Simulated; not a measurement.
`O[SiH2][SiH2]P` + `O=CO` → `O=CO[SiH2][SiH2]O` + PH₃  (cleavage of the Si–P bond)

Calculated with an electronic-structure code (gas phase, PBE0-D4/def2-TZVP geometries, no zero-point term in ΔE). CBS: MP2 limit from def2 TZ/QZ plus the TZ coupled-cluster correction, frozen cores. This one scheme is used for every species. Functionals use def2-TZVPP. B3LYP here is the variant with VWN-RPA as its local correlation; programs differ in this. One conformer a species, not always the lowest.

```tsv
level	ΔE (kcal/mol)	difference from CCSD(T)/CBS
PBE-D4	-11.7	4.0
r2SCAN-D4	-14.8	0.9
PBE0-D4	-12.3	3.4
B3LYP-D4	-16.2	-0.5
ωB97X-V	-15.9	-0.2
ωB97M-V	-16.4	-0.7
B2PLYP	-16.3	-0.6
PBE	-11.3	4.4
r2SCAN	-14.6	1.1
PBE0	-12.1	3.6
B3LYP	-15.7	0.0
HF/def2-TZVPP	-18.9	-3.2
MP2/def2-TZVPP	-15.8	-0.1
SCS-MP2/def2-TZVPP	-16.9	-1.2
CCSD/def2-TZVPP	-16.3	-0.6
CCSD(T)/def2-TZVPP	-16.0	-0.3
HF/def2-QZVPP	-19.2	-3.5
MP2/def2-QZVPP	-15.8	-0.1
SCS-MP2/def2-QZVPP	-16.7	-1.0
HF/CBS(def2)	-19.3	-3.6
MP2/CBS(def2)	-15.5	0.2
CCSD/CBS(def2)	-16.0	-0.3
CCSD(T)/CBS	-15.7	0
```

Largest T1 diagnostic among the species: 0.016.

From PBE to PBE0 (25 % exact exchange), in def2-TZVPP and without D4, ΔE moves by −0.7 kcal/mol. In def2-TZVPP, CCSD(T) changes the Hartree–Fock value by +2.9 kcal/mol (the triples alone add +0.3 kcal/mol) and MP2 changes it by +3.1 kcal/mol.

CCSD(T)/CBS has its own doubt, a few kJ/mol and more with outer-core shells, so smaller differences from it don't rank the levels.

Wall-clock times of runs on species here (4 to 12 atoms): PBE-D4/def2-TZVPP single point (4 runs), 0.7 to 2.2 s each on 2 to 4 threads, plus one NVIDIA H100 GPU for one of the runs; CCSD(T)/def2-QZVPP single point (2 runs), 10 s to 8 min each on 2 threads. They ran on various AMD EPYC processors (where recorded). Some hosts and some GPUs were shared, so the times are rough. The program was a development build.
